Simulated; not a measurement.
All-electron atom: Np4+ in [Rn] 5f3. Calculated with a radial shooting solver on a logarithmic mesh with Libxc functionals: Dirac Kohn-Sham, PBE, spin-unpolarised, spherical densities, finite nucleus; open shells fill j = l - 1/2 first; Fermi nuclear charge, rms radius 5.7436 fm.

Spin-orbit splittings of the eigenvalues, e(l+1/2) - e(l-1/2), with zeta = 2 splitting/(2l+1) and mean radii in bohr:

2p: occ. 6; splitting (eV) 4039; zeta (eV) 2692; <r> j=l-1/2 0.04494; <r> j=l+1/2 0.05531
3p: occ. 6; splitting (eV) 933.1; zeta (eV) 622.1; <r> j=l-1/2 0.1359; <r> j=l+1/2 0.1546
3d: occ. 10; splitting (eV) 188.3; zeta (eV) 75.30; <r> j=l-1/2 0.1332; <r> j=l+1/2 0.1387
4p: occ. 6; splitting (eV) 244.6; zeta (eV) 163.1; <r> j=l-1/2 0.3126; <r> j=l+1/2 0.3493
4d: occ. 10; splitting (eV) 44.86; zeta (eV) 17.94; <r> j=l-1/2 0.3456; <r> j=l+1/2 0.3565
4f: occ. 14; splitting (eV) 11.80; zeta (eV) 3.372; <r> j=l-1/2 0.3448; <r> j=l+1/2 0.3502
5p: occ. 6; splitting (eV) 58.76; zeta (eV) 39.17; <r> j=l-1/2 0.6786; <r> j=l+1/2 0.7571
5d: occ. 10; splitting (eV) 8.793; zeta (eV) 3.517; <r> j=l-1/2 0.8439; <r> j=l+1/2 0.8712
5f: occ. 3; splitting (eV) 1.100; zeta (eV) 0.3142; <r> j=l-1/2 1.266; <r> j=l+1/2 1.292
6p: occ. 6; splitting (eV) 10.62; zeta (eV) 7.077; <r> j=l-1/2 1.556; <r> j=l+1/2 1.752
6d: occ. 0; splitting (eV) 1.094; zeta (eV) 0.4376; <r> j=l-1/2 2.270; <r> j=l+1/2 2.340

The run behind this took 0.2 s (wall time) on one thread (processor not recorded).
